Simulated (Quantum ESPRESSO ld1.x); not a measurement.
ld1.x (Quantum ESPRESSO 7.5) input

```
 &input
    zed=86.0,
    iswitch=1,
    rel=2,
    dft='SLA-GL',
    config='[Hg] 6p5',
    rel_dist='average',
    verbosity='high',
    lsmall=.true.,
    prefix='ld1',
    max_out_wfc=37,
    file_charge='ld1.rho',
 /
```

Command: `OMP_NUM_THREADS=1 ld1.x < ld1.in > ld1.out`

Output (excerpt):

```
     Program LD1 v.7.5 starts

     --------------------------- All-electron run ----------------------------

     dirac relativistic calculation

     atomic number is 86.00
     dft =SLA-GL   lsd =0 sic =0 latt =0  beta=0.20 tr2=1.0E-14
     Exchange-correlation= SLA-GL
                           (   1   9   0   0   0   0   0)
     mesh =2133 r(mesh) =  99.64887 a.u. xmin = -8.00 dx = 0.00800
     1 Ry =  13.60569312 eV, c = 137.03599908

     n l j   nl                  e(Ry)          e(Ha)          e(eV)
     Spin orbit split results
     1 0 0.5 1S 1( 2.00)   -7231.559028860   -3615.779514430 -98390.3729475
     2 0 0.5 2S 1( 2.00)   -1316.221215700    -658.110607850 -17908.1019428
     2 1 0.5 2P 1( 2.00)   -1266.452977010    -633.226488505 -17230.9705599
     2 1 1.5 2P 1( 4.00)   -1064.415919291    -532.207959646 -14482.1163531
     3 0 0.5 3S 1( 2.00)    -323.255522918    -161.627761459  -4398.1154451
     3 1 0.5 3P 1( 2.00)    -300.693612083    -150.346806042  -4091.1450100
     3 1 1.5 3P 1( 4.00)    -255.004262345    -127.502131173  -3469.5097385
     4 0 0.5 4S 1( 2.00)     -77.535009619     -38.767504810  -1054.9175472
     4 1 0.5 4P 1( 2.00)     -67.605294145     -33.802647072   -919.8168856
     4 1 1.5 4P 1( 4.00)     -56.101257498     -28.050628749   -763.2964933
     3 2 1.5 3D 1( 4.00)    -218.371085155    -109.185542577  -2971.0899716
     3 2 2.5 3D 1( 6.00)    -208.802210637    -104.401105319  -2840.8988013
     5 0 0.5 5S 1( 2.00)     -15.490274552      -7.745137276   -210.7559220
     5 1 0.5 5P 1( 2.00)     -11.883272202      -5.941636101   -161.6801549
     5 1 1.5 5P 1( 4.00)      -9.458659486      -4.729329743   -128.6916183
     4 2 1.5 4D 1( 4.00)     -40.032661056     -20.016330528   -544.6721012
     4 2 2.5 4D 1( 6.00)     -37.890011534     -18.945005767   -515.5198694
     6 0 0.5 6S 1( 2.00)      -2.295234144      -1.147617072    -31.2282514
     5 2 1.5 5D 1( 4.00)      -4.298964131      -2.149482065    -58.4903867
     5 2 2.5 5D 1( 6.00)      -3.971477142      -1.985738571    -54.0346992
     4 3 2.5 4F 1( 6.00)     -16.890503671      -8.445251836   -229.8070096
     4 3 3.5 4F 1( 8.00)     -16.372636254      -8.186318127   -222.7610645
     6 1 0.5 6P 1( 1.67)      -1.425659059      -0.712829529    -19.3970797
     6 1 1.5 6P 1( 3.33)      -1.127972058      -0.563986029    -15.3468417
     Averaged results
     1 0     1S 1( 2.00)   -7231.559028860   -3615.779514430 -98390.3729475
     2 0     2S 1( 2.00)   -1316.221215700    -658.110607850 -17908.1019428
     2 1     2P 1( 6.00)   -1131.761605198    -565.880802599 -15398.4010887
     3 0     3S 1( 2.00)    -323.255522918    -161.627761459  -4398.1154451
     3 1     3P 1( 6.00)    -270.234045591    -135.117022796  -3676.7214957
     4 0     4S 1( 2.00)     -77.535009619     -38.767504810  -1054.9175472
     4 1     4P 1( 6.00)     -59.935936380     -29.967968190   -815.4699574
     3 2     3D 1(10.00)    -212.629760444    -106.314880222  -2892.9752694
     5 0     5S 1( 2.00)     -15.490274552      -7.745137276   -210.7559220
     5 1     5P 1( 6.00)     -10.266863724      -5.133431862   -139.6877972
     4 2     4D 1(10.00)     -38.747071343     -19.373535671   -527.1807621
     6 0     6S 1( 2.00)      -2.295234144      -1.147617072    -31.2282514
     5 2     5D 1(10.00)      -4.102471937      -2.051235969    -55.8169742
     4 3     4F 1(14.00)     -16.594579433      -8.297289716   -225.7807553
     6 1     6P 1( 5.00)      -1.227201058      -0.613600529    -16.6969210

     final scf error:  8.5E-15 reached in  31 iterations

     Etot =  -47221.081777 Ry,  -23610.540888 Ha, -642475.547591 eV

     Ekin =   56035.936476 Ry,   28017.968238 Ha,  762407.755550 eV
     Encl = -120361.878159 Ry,  -60180.939080 Ha,-1637606.777940 eV
     Eh   =   17932.179298 Ry,    8966.089649 Ha,  243979.728555 eV
     Exc  =    -827.319392 Ry,    -413.659696 Ha,  -11256.253756 eV

     normalization and overlap integrals

     s(1S/1S) =  1.000000  <r> =   0.0150  <r2> =    0.0003  r(max) =   0.0091
     LC norm =  0.89095626 + SC norm =  0.10904374 =  1.00000000
     s(2S/2S) =  1.000000  <r> =   0.0625  <r2> =    0.0047  r(max) =   0.0536
     LC norm =  0.97463864 + SC norm =  0.02536136 =  1.00000000
     s(2P/2P) =  1.000000  <r> =   0.0510  <r2> =    0.0033  r(max) =   0.0395
     LC norm =  0.97453094 + SC norm =  0.02546906 =  1.00000000
     s(2P/2P) =  1.000000  <r> =   0.0605  <r2> =    0.0045  r(max) =   0.0472
     LC norm =  0.97792963 + SC norm =  0.02207037 =  1.00000000
     s(3S/3S) =  1.000000  <r> =   0.1626  <r2> =    0.0304  r(max) =   0.1516
     LC norm =  0.99139760 + SC norm =  0.00860240 =  1.00000000
     s(3P/3P) =  1.000000  <r> =   0.1533  <r2> =    0.0275  r(max) =   0.1400
     LC norm =  0.99144501 + SC norm =  0.00855499 =  1.00000000
     s(3P/3P) =  1.000000  <r> =   0.1704  <r2> =    0.0337  r(max) =   0.1566
     LC norm =  0.99244125 + SC norm =  0.00755875 =  1.00000000
     s(4S/4S) =  1.000000  <r> =   0.3566  <r2> =    0.1437  r(max) =   0.3374
     LC norm =  0.99696759 + SC norm =  0.00303241 =  1.00000000
     s(4P/4P) =  1.000000  <r> =   0.3564  <r2> =    0.1447  r(max) =   0.3348
     LC norm =  0.99706491 + SC norm =  0.00293509 =  1.00000000
     s(4P/4P) =  1.000000  <r> =   0.3919  <r2> =    0.1745  r(max) =   0.3685
     LC norm =  0.99745362 + SC norm =  0.00254638 =  1.00000000
     s(3D/3D) =  1.000000  <r> =   0.1475  <r2> =    0.0255  r(max) =   0.1212
     LC norm =  0.99254621 + SC norm =  0.00745379 =  1.00000000
     s(3D/3D) =  1.000000  <r> =   0.1527  <r2> =    0.0272  r(max) =   0.1261
     LC norm =  0.99280517 + SC norm =  0.00719483 =  1.00000000
     s(5S/5S) =  1.000000  <r> =   0.7688  <r2> =    0.6617  r(max) =   0.7216
     LC norm =  0.99911054 + SC norm =  0.00088946 =  1.00000000
     s(5P/5P) =  1.000000  <r> =   0.8106  <r2> =    0.7392  r(max) =   0.7510
     LC norm =  0.99920051 + SC norm =  0.00079949 =  1.00000000
     s(5P/5P) =  1.000000  <r> =   0.8954  <r2> =    0.9022  r(max) =   0.8201
     LC norm =  0.99932724 + SC norm =  0.00067276 =  1.00000000
     s(4D/4D) =  1.000000  <r> =   0.3926  <r2> =    0.1779  r(max) =   0.3569
     LC norm =  0.99765580 + SC norm =  0.00234420 =  1.00000000
     s(4D/4D) =  1.000000  <r> =   0.4036  <r2> =    0.1878  r(max) =   0.3656
     LC norm =  0.99775300 + SC norm =  0.00224700 =  1.00000000
     s(6S/6S) =  1.000000  <r> =   1.8344  <r2> =    3.7761  r(max) =   1.6317
     LC norm =  0.99982434 + SC norm =  0.00017566 =  1.00000000
     s(5D/5D) =  1.000000  <r> =   1.0567  <r2> =    1.2783  r(max) =   0.9173
     LC norm =  0.99951577 + SC norm =  0.00048423 =  1.00000000
     s(5D/5D) =  1.000000  <r> =   1.0917  <r2> =    1.3650  r(max) =   0.9471
     LC norm =  0.99954376 + SC norm =  0.00045624 =  1.00000000
     s(4F/4F) =  1.000000  <r> =   0.4044  <r2> =    0.1938  r(max) =   0.3191
     LC norm =  0.99810250 + SC norm =  0.00189750 =  1.00000000
     s(4F/4F) =  1.000000  <r> =   0.4102  <r2> =    0.1993  r(max) =   0.3216
     LC norm =  0.99814186 + SC norm =  0.00185814 =  1.00000000
     s(6P/6P) =  1.000000  <r> =   2.1406  <r2> =    5.1857  r(max) =   1.8546
     LC norm =  0.99987304 + SC norm =  0.00012696 =  1.00000000
     s(6P/6P) =  1.000000  <r> =   2.4269  <r2> =    6.6663  r(max) =   2.0910
     LC norm =  0.99990198 + SC norm =  0.00009802 =  1.00000000

     LC charge = 84.37157378 + SC charge =  0.62842622 = 85.00000000

     ------------------------ End of All-electron run ------------------------
```

Run on one thread of a shared host, so times are rough (Intel(R) Xeon(R) Processor @ 2.60GHz): 0.75 s of CPU time, 1 s wall, 31 iterations on 2133 mesh points.
